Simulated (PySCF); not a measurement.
Isomers of C3H14O2Si3, mass 166.030 u with the commonest isotopes. The calculation used PBE0/pcSseg-1 in PySCF (dipole) on a GFN2-xTB geometry, gas phase. One conformer each, none proved a minimum here; rigid rotors.

Question: Order these by rotational constant A, largest first.
A. `[CH3:1][Si@@H:2]([SiH3:3])[CH2:4][O:5][CH2:6][O:7][SiH3:8]` with C1–Si2–C4–O5 -152°, Si2–C4–O5–C6 -179°, C4–O5–C6–O7 67°, O5–C6–O7–Si8 169°
B. `[CH3:1][CH2:2][O:3][Si@@H:4]([OH:5])[SiH2:6][SiH2:7][CH3:8]` with C1–C2–O3–Si4 170°, C2–O3–Si4–O5 -175°, O3–Si4–O5–H -39°, O3–Si4–Si6–Si7 -122°, Si4–Si6–Si7–C8 42°
C. `[CH3:1][O:2][CH2:3][O:4][SiH2:5][CH:6]([SiH3:7])[SiH3:8]` with C1–O2–C3–O4 -69°, O2–C3–O4–Si5 -50°, C3–O4–Si5–C6 -177°, O4–Si5–C6–Si7 -178°

Answer: A (2374 MHz), C (2057 MHz), B (1953 MHz).

Question: Order these by rotational constant B, smallest first.
A. `[CH3:1][Si@@H:2]([SiH3:3])[CH2:4][O:5][CH2:6][O:7][SiH3:8]` with C1–Si2–C4–O5 -152°, Si2–C4–O5–C6 -179°, C4–O5–C6–O7 67°, O5–C6–O7–Si8 169°
B. `[CH3:1][CH2:2][O:3][Si@@H:4]([OH:5])[SiH2:6][SiH2:7][CH3:8]` with C1–C2–O3–Si4 170°, C2–O3–Si4–O5 -175°, O3–Si4–O5–H -39°, O3–Si4–Si6–Si7 -122°, Si4–Si6–Si7–C8 42°
C. `[CH3:1][O:2][CH2:3][O:4][SiH2:5][CH:6]([SiH3:7])[SiH3:8]` with C1–O2–C3–O4 -69°, O2–C3–O4–Si5 -50°, C3–O4–Si5–C6 -177°, O4–Si5–C6–Si7 -178°

Answer: A (428.3 MHz), B (524.3 MHz), C (557.7 MHz).

Question: Order these by rotational constant C, largest first.
A. `[CH3:1][Si@@H:2]([SiH3:3])[CH2:4][O:5][CH2:6][O:7][SiH3:8]` with C1–Si2–C4–O5 -152°, Si2–C4–O5–C6 -179°, C4–O5–C6–O7 67°, O5–C6–O7–Si8 169°
B. `[CH3:1][CH2:2][O:3][Si@@H:4]([OH:5])[SiH2:6][SiH2:7][CH3:8]` with C1–C2–O3–Si4 170°, C2–O3–Si4–O5 -175°, O3–Si4–O5–H -39°, O3–Si4–Si6–Si7 -122°, Si4–Si6–Si7–C8 42°
C. `[CH3:1][O:2][CH2:3][O:4][SiH2:5][CH:6]([SiH3:7])[SiH3:8]` with C1–O2–C3–O4 -69°, O2–C3–O4–Si5 -50°, C3–O4–Si5–C6 -177°, O4–Si5–C6–Si7 -178°

Answer: B (496.1 MHz), C (474.2 MHz), A (379.9 MHz).

```json
{"SMILES": "CCO[Si@@H](O)[SiH2][SiH2]C", "point group": "C1", "Ia (u·Å²)": "258.83", "Ib (u·Å²)": "963.91", "Ic (u·Å²)": "1018.63", "κ": "-0.96", "μa (D)": "1.82", "μb (D)": "0.33", "μc (D)": "0.36"}
{"SMILES": "COCO[SiH2]C([SiH3])[SiH3]", "point group": "C1", "Ia (u·Å²)": "245.64", "Ib (u·Å²)": "906.16", "Ic (u·Å²)": "1065.70", "κ": "-0.89", "μa (D)": "1.01", "μb (D)": "0.00", "μc (D)": "1.16"}
{"SMILES": "C[Si@@H]([SiH3])COCO[SiH3]", "point group": "C1", "Ia (u·Å²)": "212.87", "Ib (u·Å²)": "1179.93", "Ic (u·Å²)": "1330.17", "κ": "-0.95", "μa (D)": "0.96", "μb (D)": "1.00", "μc (D)": "1.28"}
```

Run times: 3 timed runs behind this (PBE0/pcSseg-1 NMR shielding; inputs of 22 atoms) took 88 s to 1.8 min of wall time each, on one thread of Arm Neoverse N1 or Intel Xeon at 2.7 GHz. The hosts were shared with other jobs, which can slow a run.
